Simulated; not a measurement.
Harmonic frequencies (cm⁻¹) at PBE0-D4/def2-TZVP from the program: 108, 217, 273, 343, 489, 603, 670, 719, 798, 899, 981, 1001, 1038, 1136, 1178, 1227, 1353, 1444, 1517, 3044, 3086, 3106, 3176, 3873.

Each molecule was computed in one conformer, which needn't be the lowest.

Question: Which molecule is it?
A. `[AsH2]/C=C1/CO1`
B. `F[CH]([GeH3])[SbH2]`
C. `O[As]1CCO1`
D. `C=[C](F)[SbH][CH3]`

Answer: C.

Wall-clock times of runs on species here: PBE0-D4/def2-TZVP vibrational analysis (4 runs), 2.2 to 3.2 min each. They ran on 4 threads of AMD EPYC 7R43 (where recorded). Some shared hosts; development build.
